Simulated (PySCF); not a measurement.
Magnetic shielding above rings: a mixed set.

NICS is the negative of the GIAO shielding at a point without a nucleus: at the ring centre (0) and 1 Å above and below it (1); zz is the component along the ring normal. Level: GIAO PBE0/pcSseg-1 (PySCF, non-relativistic, gas phase) on the PBE0-D3(BJ)/def2-SVP geometries, one conformer each. Atom numbers follow the mapped SMILES.

Question: Order these rings by mean NICS(1)zz, lowest (most negative) first (ppm).
A. ring N3–C4–C5–C6–N7 in `[CH2:1]=[CH:2][N:3]1[CH2:4][CH2:5][CH2:6][N:7]1[CH:8]=[CH2:9]`
B. ring C3–N4–C5–C6–N7 in `[CH:1]#[C:2][c:3]1[n:4][cH:5][cH:6][n:7]1[SiH3:8]`
C. ring C1–C2–C3–C4 in `[CH2:1]1[CH2:2][C:3]2([CH2:4]1)[CH2:5][CH2:6][CH2:7]2`
D. ring C6–C7–S8–C9–C10 in `[F:1][c:2]1[cH:3][cH:4][cH:5][c:6]2[cH:7][s:8][cH:9][c:10]12`

Answer: D (-34.7), B (-29.5), A (-5.5), C (3.1).

```
          SMILES                                                 ring  NICS(0)  NICS(1)  NICS(1)zz  HOMA  rms pucker (Å)  ring atoms with four or more neighbours
  Fc1cccc2cscc12    5-membered ring with S; formal bonds all aromatic    -15.4    -14.1      -34.7  0.80            0.00                                        0
C#Cc1nccn1[SiH3]  5-membered ring with 2 N; formal bonds all aromatic    -12.9    -11.4      -29.5  0.90            0.00                                        0
   C=CN1CCCN1C=C    5-membered ring with 2 N; formal bonds all single     -8.9     -4.3       -5.5     –            0.17                                        3
   C1CC2(C1)CCC2       4-membered carbocycle; formal bonds all single     -2.6     -1.8        3.1     –            0.13                                        4
```

NICS(0) gives the same order. The isotropic NICS(1) gives the same order. HOMA uses Krygowski's 1993 parameters; it is left out where a ring has a four-coordinate atom, a triple bond, no multiple bond or a kind of bond without parameters. NICS(1) and NICS(1)zz are means over the two faces.

Time and hardware: 4 timed runs behind this (PBE0/pcSseg-1 NMR shielding; inputs of 14 to 21 atoms) took 19 to 28 s of wall time each, on one thread of AMD EPYC 7B13 or Intel Xeon 6975P-C (where recorded). Some hosts were shared with other jobs.
